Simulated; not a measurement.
Species: Np+. Configuration: [Rn] 5f5 6d1 (not the ground configuration). All-electron calculation, Dirac Kohn-Sham, PBE, spin-unpolarised, spherical densities, finite nucleus; open shells fill j = l - 1/2 first; Fermi nuclear charge, rms radius 5.7436 fm. Program: a radial shooting solver on a logarithmic mesh with Libxc functionals.

Radial electron density D(r) = 4 pi r^2 rho(r):

r (bohr),D(r) (e/bohr)
0.0008652,20.10
0.001015,24.79
0.001191,30.41
0.001398,37.07
0.001628,44.46
0.00191,53.40
0.002242,63.55
0.002631,74.80
0.003087,86.95
0.003594,98.96
0.004217,111.6
0.004949,123.3
0.005808,133.4
0.006761,140.5
0.007934,144.6
0.009311,144.8
0.01093,141.3
0.01282,135.6
0.01493,130.1
0.01752,127.1
0.02056,129.7
0.02412,139.3
0.02808,153.4
0.03296,169.2
0.03867,179.4
0.04539,178.6
0.05326,167.1
0.062,153.1
0.07276,145.8
0.08539,152.7
0.1002,168.2
0.1167,175.7
0.1369,163.3
0.1606,135.0
0.1885,112.1
0.2212,111.0
0.2575,122.9
0.3022,125.9
0.3547,106.3
0.4162,75.12
0.4845,52.56
0.5686,42.84
0.6673,39.77
0.783,34.52
0.9189,26.32
1.07,19.21
1.255,14.31
1.473,11.17
1.729,8.412
2.013,5.817
2.362,3.475
2.772,1.847
3.252,0.9081
3.817,0.4342
4.443,0.2142
5.214,0.09814
6.119,0.04048
7.181,0.01394
8.36,0.004030
9.81,0.0008140
11.51,0.0001159

D(r) has 4 maxima, at r = 0.00866, 0.0416, 0.116, 0.286 bohr, and minima at 0.0178, 0.0733, 0.206 bohr, inside which lie 2.08, 10.93, 30.25 electrons.

Timing: the run behind this took 0.23 s (wall time) on one thread (processor not recorded).
